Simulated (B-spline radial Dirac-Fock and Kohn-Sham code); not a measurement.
Th²⁺: eigenvalues, ΔSCF and the reference

System: Th²⁺ in the configuration 1s2 2s2 2p6 3s2 3p6 3d10 4s2 4p6 4d10 4f14 5s2 5p6 5d10 5f1 6s2 6p6 6d1.

The density-functional columns are spherical, spin-unpolarised Dirac-Kohn-Sham results without Breit or QED terms: −ε is minus the orbital energy of the initial state and ΔSCF the difference of two total energies. The reference in the last column comes from Dirac-Fock energy differences between relaxed states, corrected for Breit and QED terms. All numbers are from a B-spline atomic structure program, in eV; a selection of levels is shown. The Kohn-Sham columns are given as differences from the reference. For the 1s level of heavy atoms much of the gap between ΔSCF and the reference is the Breit and QED part, -681.2 eV here; for other levels the error of the functional can be larger.

```
level  PBE −ε − DF  PBE ΔSCF − DF  LDA −ε − DF  LDA ΔSCF − DF  Dirac-Fock
   1s        +13.0         +759.1        -68.3         +675.0    109660.1
   2s       -171.3          -29.0       -184.4          -41.7     20495.0
2p1/2       -108.3          +78.1       -114.8          +71.8     19710.1
2p3/2       -148.3           -1.7       -151.2           -4.4     16317.5
   3s       -109.6          -66.0       -113.1          -69.3      5208.4
3p1/2        -87.9          -40.6        -89.4          -42.0      4854.7
3p3/2        -90.0          -49.1        -90.5          -49.5      4070.6
3d3/2        -66.2          -16.8        -66.0          -16.5      3510.0
3d5/2        -69.0          -21.7        -68.7          -21.4      3351.4
   4s        -65.4          -45.4        -67.2          -47.1      1353.2
4p1/2        -56.1          -36.0        -56.9          -36.8      1194.5
4p3/2        -54.9          -36.5        -55.7          -37.3       990.7
4d3/2        -41.0          -22.5        -41.2          -22.7       735.9
4d5/2        -40.8          -22.8        -41.0          -22.9       698.3
4f5/2        -20.4           -1.9        -20.0           -1.5       361.9
4f7/2        -20.7           -2.4        -20.3           -2.0       352.6
   5s        -25.6          -15.0        -25.4          -14.8       315.4
5p1/2        -20.0           -9.8        -19.7           -9.4       252.9
5p3/2        -20.2          -10.8        -20.2          -10.8       206.8
5d3/2         -9.1           -0.5         -8.9           -0.3       112.3
5d5/2         -9.1           -0.7         -9.0           -0.5       105.4
   5f         -3.5           +2.4         -3.2           +2.7       17.03
   6s         -8.3           -2.3         -7.9           -1.9       63.85
6p1/2         -4.7           +0.8         -4.4           +1.2       44.24
6p3/2         -4.3           +0.8         -4.2           +1.0       36.35
   6d         -2.9           +0.9         -2.7           +1.1       16.61
```

Values without a named source are computed, but for edge energies of neutral atoms, which are taken from tables.
